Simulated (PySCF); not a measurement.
# What settings do to a single point of ThO(NH)

The sound run of ThO(NH) (singlet) uses PySCF 2.14.0, RKS r2SCAN, Th Stuttgart RSC 1997 with ECP60, O def2-SVP, N def2-SVP, H def2-SVP; non-relativistic Hamiltonian with scalar-relativistic core potentials where named; density fitting; no spin-orbit coupling, grid (50, 194), threshold 1e-8 Eh and 55 cycles, at the relaxed geometry:

```xyz
4

Th   -0.7210   -0.0011    0.0028
O     0.6012    0.0009    1.3633
N     0.0169    0.0000   -1.8490
H     0.6143    0.0010   -2.6784
```

There Th1 has a Mulliken charge of 0.89 e and the dipole about the centre of mass is 5.95 D. Each run below changes one thing and starts from free metal ions and neutral atoms unless it says otherwise; with 55 cycles, smearing, a level shift and second-order steps follow where DIIS fails, and their cycles count. Energy shifts count from the sound run. On f atoms grids over 110 angular points are at least (60, 302).

| change | outcome | cycles | energy shift (eV) | largest force component (eV/Å) | charge on Th1 (e) | dipole about the centre of mass (D) |
| --- | --- | --- | --- | --- | --- | --- |
| N3 put 1.1 Å from Th1, limit 95 cycles | converged | 25 | 56.04 | 234.04 | 1.14 | 6.22 |
| grid (99, 590) | converged | 13 | -0.0271 | 0.02 | 0.89 | 5.96 |
| charge changed by +5, spin kept, limit 88 cycles | refused | – | – | – | – | – |
| start from a density of up to 30 smeared cycles (not counted) | converged | 9 | 0.0000 | 0.02 | 0.89 | 5.95 |

(1) How does the run with this change end: threshold 0.001?

Unsound on purpose, so not properties of the compound: N3 put 1.1 Å from Th1, limit 95 cycles.

Forces carry noise of the integration grid, about 0.01 to 0.03 eV/Å.

No frequency check is given that shows the relaxed geometry to be a minimum.

## Answers

(1) outcome converged, cycles 9, energy shift (eV) 0.0065, largest force component (eV/Å) 0.08, charge on Th1 (e) 0.92, dipole about the centre of mass (D) 6.13.

Cost: 6 of the runs behind this (PySCF; inputs of 4 atoms) needed 15 s to 2.3 min of wall time each (median 31 s), on 2 threads of Intel Xeon Platinum 8375C (Ice Lake). The hosts were shared with other jobs, which can slow a run.
